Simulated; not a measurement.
Relaxation of Hf(OH)4 (intended: SMILES [OH][Hf]([OH])([OH])[OH]; all coordinates scaled by 0.88). Method: PBE0/def2-TZVP with def2 ECPs, restricted as run.

Input:
```yaml
crystal:
  periodic: [false, false, false]
  atoms:
    - { symbol: Hf, position_ang: [0.0198, -0.1988, -0.0395] }
    - { symbol: O, position_ang: [1.3359, -0.3535, -1.0159] }
    - { symbol: H, position_ang: [1.88, 0.2962, -0.9755] }
    - { symbol: O, position_ang: [0.414, -0.0003, 1.5442] }
    - { symbol: H, position_ang: [0.2995, 0.8106, 1.7703] }
    - { symbol: O, position_ang: [-0.5836, 1.261, -0.5071] }
    - { symbol: H, position_ang: [-0.8995, 1.2328, -1.2946] }
    - { symbol: O, position_ang: [-1.1438, -1.36, -0.122] }
    - { symbol: H, position_ang: [-1.3222, -1.688, 0.64] }
basis:
  gaussian: { orbitals: def2-TZVP }
hamiltonian:
  xc: pbe0
magnetization:
  spin_polarized: false
relax:
  f_tol: 0.004
  max_steps: 150
  escape_saddle: false
```

Output:

```
[...]
these checks for a lower state are left out or cut short: starts, cluster_reference, orbital_swaps, neighbouring_geometries, increment
integrals: 0.10 GiB planned
1173 factors; their error is unknown
mean field: 0.86 GiB planned
mean field -9561.87775134 eV, -351.3925260883 hartree, gradient 1.1e-5 eV, S^2 0.000000; 0 other end points of the search recorded, 0 dependent functions left out
the calculation of the forces begins
reference -9561.87778427 eV, -351.3925272984 hartree; 24, 24 occupied and 164, 164 virtual orbitals, 1173 factors
relax step  23: F+E_penalty+E_count = -9561.87775134 eV  Δ(F+E_penalty+E_count) = +2.092e-4 eV  max|allowed force component| = 3.508e-2 eV/Å  Δτ_max = 0.0053 Å  (31 SCF iters, rejected (line search))
these checks for a lower state are left out or cut short: starts, cluster_reference, orbital_swaps, neighbouring_geometries, increment
integrals: 0.10 GiB planned
1173 factors; their error is unknown
mean field: 0.86 GiB planned
mean field -9561.87798308 eV, -351.3925346044 hartree, gradient 1.1e-5 eV, S^2 0.000000; 0 other end points of the search recorded, 0 dependent functions left out
the calculation of the forces begins
reference -9561.87801605 eV, -351.3925358160 hartree; 24, 24 occupied and 164, 164 virtual orbitals, 1173 factors
relax step  24: F+E_penalty+E_count = -9561.87798308 eV  Δ(F+E_penalty+E_count) = -2.250e-5 eV  max|allowed force component| = 2.426e-3 eV/Å  Δτ_max = 0.0026 Å  (33 SCF iters, accepted)
these checks for a lower state are left out or cut short: starts, cluster_reference, orbital_swaps, neighbouring_geometries, increment
integrals: 0.10 GiB planned
1173 factors; their error is unknown
mean field: 0.85 GiB planned
mean field evaluation 192: about -9561.8776 eV, gradient 2.4e-5 eV
mean field -9561.87760940 eV, -351.3925208722 hartree, gradient 2.4e-5 eV, S^2 0.000000; 0 other end points of the search recorded, 0 dependent functions left out
the calculation of the forces begins
reference -9561.87764241 eV, -351.3925220852 hartree; 24, 24 occupied and 164, 164 virtual orbitals, 1173 factors
relax step  25: F+E_penalty+E_count = -9561.87760940 eV  Δ(F+E_penalty+E_count) = +3.737e-4 eV  max|allowed force component| = 1.870e-1 eV/Å  Δτ_max = 0.0462 Å  (29 SCF iters, rejected (line search))
these checks for a lower state are left out or cut short: starts, cluster_reference, orbital_swaps, neighbouring_geometries, increment
integrals: 0.10 GiB planned
1173 factors; their error is unknown
mean field: 0.86 GiB planned
mean field -9561.87807006 eV, -351.3925378010 hartree, gradient 1.1e-5 eV, S^2 0.000000; 0 other end points of the search recorded, 0 dependent functions left out
the calculation of the forces begins
reference -9561.87810302 eV, -351.3925390122 hartree; 24, 24 occupied and 164, 164 virtual orbitals, 1173 factors
relax step  26: F+E_penalty+E_count = -9561.87807006 eV  Δ(F+E_penalty+E_count) = -8.698e-5 eV  max|allowed force component| = 4.701e-2 eV/Å  Δτ_max = 0.0225 Å  (30 SCF iters, accepted)
these checks for a lower state are left out or cut short: starts, cluster_reference, orbital_swaps, neighbouring_geometries, increment
integrals: 0.10 GiB planned
1173 factors; their error is unknown
mean field: 0.86 GiB planned
mean field -9561.87713385 eV, -351.3925033960 hartree, gradient 1.1e-5 eV, S^2 0.000000; 0 other end points of the search recorded, 0 dependent functions left out
the calculation of the forces begins
reference -9561.87716674 eV, -351.3925046046 hartree; 24, 24 occupied and 164, 164 virtual orbitals, 1173 factors
relax step  27: F+E_penalty+E_count = -9561.87713385 eV  Δ(F+E_penalty+E_count) = +9.362e-4 eV  max|allowed force component| = 2.533e-1 eV/Å  Δτ_max = 0.0194 Å  (30 SCF iters, rejected (line search))
these checks for a lower state are left out or cut short: starts, cluster_reference, orbital_swaps, neighbouring_geometries, increment
integrals: 0.10 GiB planned
1173 factors; their error is unknown
mean field: 0.86 GiB planned
mean field -9561.87812397 eV, -351.3925397820 hartree, gradient 1.0e-5 eV, S^2 0.000000; 0 other end points of the search recorded, 0 dependent functions left out
the calculation of the forces begins
reference -9561.87815690 eV, -351.3925409921 hartree; 24, 24 occupied and 164, 164 virtual orbitals, 1173 factors
relax step  28: F+E_penalty+E_count = -9561.87812397 eV  Δ(F+E_penalty+E_count) = -5.391e-5 eV  max|allowed force component| = 1.819e-3 eV/Å  Δτ_max = 0.0097 Å  (32 SCF iters, accepted)
these checks for a lower state are left out or cut short: starts, cluster_reference, orbital_swaps, neighbouring_geometries, increment
integrals: 0.10 GiB planned
1173 factors; their error is unknown
mean field: 0.86 GiB planned
mean field -9561.87812838 eV, -351.3925399444 hartree, gradient 1.1e-5 eV, S^2 0.000000; 0 other end points of the search recorded, 0 dependent functions left out
the calculation of the forces begins
reference -9561.87816131 eV, -351.3925411542 hartree; 24, 24 occupied and 164, 164 virtual orbitals, 1173 factors
relax step  29: F+E_penalty+E_count = -9561.87812838 eV  Δ(F+E_penalty+E_count) = -4.418e-6 eV  max|allowed force component| = 7.131e-3 eV/Å  Δτ_max = 0.0074 Å  (31 SCF iters, accepted)
these checks for a lower state are left out or cut short: starts, cluster_reference, orbital_swaps, neighbouring_geometries, increment
integrals: 0.10 GiB planned
1173 factors; their error is unknown
mean field: 0.86 GiB planned
mean field evaluation 224: about -9561.8780 eV, gradient 3.0e-1 eV
mean field -9561.87813165 eV, -351.3925400643 hartree, gradient 1.1e-5 eV, S^2 0.000000; 0 other end points of the search recorded, 0 dependent functions left out
the calculation of the forces begins
reference -9561.87816457 eV, -351.3925412741 hartree; 24, 24 occupied and 164, 164 virtual orbitals, 1173 factors
relax step  30: F+E_penalty+E_count = -9561.87813165 eV  Δ(F+E_penalty+E_count) = -3.265e-6 eV  max|allowed force component| = 8.976e-3 eV/Å  Δτ_max = 0.0039 Å  (32 SCF iters, accepted)
these checks for a lower state are left out or cut short: starts, cluster_reference, orbital_swaps, neighbouring_geometries, increment
integrals: 0.10 GiB planned
1173 factors; their error is unknown
mean field: 0.86 GiB planned
mean field -9561.87813509 eV, -351.3925401906 hartree, gradient 1.1e-5 eV, S^2 0.000000; 0 other end points of the search recorded, 0 dependent functions left out
the calculation of the forces begins
reference -9561.87816801 eV, -351.3925414005 hartree; 24, 24 occupied and 164, 164 virtual orbitals, 1173 factors
relax step  31: F+E_penalty+E_count = -9561.87813509 eV  Δ(F+E_penalty+E_count) = -3.436e-6 eV  max|allowed force component| = 6.595e-3 eV/Å  Δτ_max = 0.0017 Å  (33 SCF iters, accepted)
these checks for a lower state are left out or cut short: starts, cluster_reference, orbital_swaps, neighbouring_geometries, increment
integrals: 0.10 GiB planned
1173 factors; their error is unknown
mean field: 0.86 GiB planned
mean field -9561.87813791 eV, -351.3925402943 hartree, gradient 1.1e-5 eV, S^2 0.000000; 0 other end points of the search recorded, 0 dependent functions left out
the calculation of the forces begins
reference -9561.87817083 eV, -351.3925415044 hartree; 24, 24 occupied and 164, 164 virtual orbitals, 1173 factors
relax step  32: F+E_penalty+E_count = -9561.87813791 eV  Δ(F+E_penalty+E_count) = -2.821e-6 eV  max|allowed force component| = 1.230e-3 eV/Å  Δτ_max = 0.0019 Å  (33 SCF iters, accepted)
integrals: 0.10 GiB planned
1173 factors; their error is unknown
mean field: 0.86 GiB planned
mean field evaluation 256: about -9561.8781 eV, gradient 6.4e-4 eV
mean field -9561.87813791 eV, -351.3925402943 hartree, gradient 6.7e-5 eV, S^2 0.000000; 1 other end points of the search recorded, 0 dependent functions left out
the calculation of the forces begins
reference -9561.87817083 eV, -351.3925415044 hartree; 24, 24 occupied and 164, 164 virtual orbitals, 1173 factors
Total energy: -9561.87817083 eV, -351.3925415044 hartree
Atom 0 at     0.000111    -0.000355    -0.000055 Å, force    -0.000140     0.000025     0.000194 eV/Å
Atom 1 at     1.562151    -0.470401    -1.042204 Å, force    -0.000516     0.000252     0.000160 eV/Å
Atom 2 at     2.487874    -0.473251    -1.260162 Å, force    -0.000006     0.000006     0.000011 eV/Å
Atom 3 at     0.549940     0.511013     1.784153 Å, force    -0.000277    -0.000358    -0.000685 eV/Å
Atom 4 at     0.523663     1.027960     2.582009 Å, force    -0.000025    -0.000116     0.000017 eV/Å
Atom 5 at    -0.921506     1.482449    -0.836150 Å, force     0.000420    -0.000789     0.000315 eV/Å
Atom 6 at    -1.591341     1.892324    -1.372637 Å, force    -0.000003    -0.000039    -0.000133 eV/Å
Atom 7 at    -1.190016    -1.524070     0.094104 Å, force     0.000453     0.001229     0.000113 eV/Å
Atom 8 at    -1.420777    -2.445670     0.050841 Å, force     0.000094    -0.000210     0.000008 eV/Å
Dipole moment:    -0.000473     0.000635    -0.000044 e Å
```

Vibrations at the relaxed geometry, end of the output:

```
Atom 0 at     0.000111    -0.000354    -0.000055 Å, force    -0.000286     0.000266     0.000351 eV/Å
Atom 1 at     1.562151    -0.470401    -1.042204 Å, force    -0.000556     0.000256     0.000240 eV/Å
Atom 2 at     2.487874    -0.473251    -1.260162 Å, force     0.000000     0.000001     0.000006 eV/Å
Atom 3 at     0.549941     0.511013     1.784153 Å, force    -0.000191    -0.000445    -0.000794 eV/Å
Atom 4 at     0.523663     1.027959     2.582009 Å, force    -0.000017    -0.000123     0.000015 eV/Å
Atom 5 at    -0.921506     1.482449    -0.836150 Å, force     0.000453    -0.000877     0.000238 eV/Å
Atom 6 at    -1.591341     1.892324    -1.372637 Å, force     0.000009    -0.000037    -0.000125 eV/Å
Atom 7 at    -1.190016    -1.524070     0.094104 Å, force     0.000510     0.001171     0.000066 eV/Å
Atom 8 at    -1.420777    -2.445670     0.050841 Å, force     0.000079    -0.000211     0.000003 eV/Å
Dipole moment:    -0.000473     0.000635    -0.000044 e Å
Vibrations: 90.56 90.64 138.32 141.22 157.57 157.60 164.20 164.88 205.82 220.93 253.56 253.67 255.51 666.03 666.05 668.07 706.89 4021.80 4021.86 4022.13 4027.18 cm⁻¹, zero-point energy 1.307692 eV
```

Outcome: it relaxes to the intended Hf(OH)4 (S4), keeping all four Hf–O and all four O–H bonds; minimum. Hf1–H3, Hf1–H5, Hf1–H7 and Hf1–H9 fall within the distance limit at the start and outside it at the end, but they were only close contacts, not bonds. Spin–orbit coupling is left out, which matters for heavy atoms. Bonds are judged by distance (1.2 times the sum of covalent radii, 1.32 for bridging hydrogen, 1.5 where pieces are held stiffly; atoms across a flat four-ring of two O, N, S or halogen bridges, and doubly bridged s-block atoms, are not joined). Atom labels in these lines count from 1, the log counts from 0.
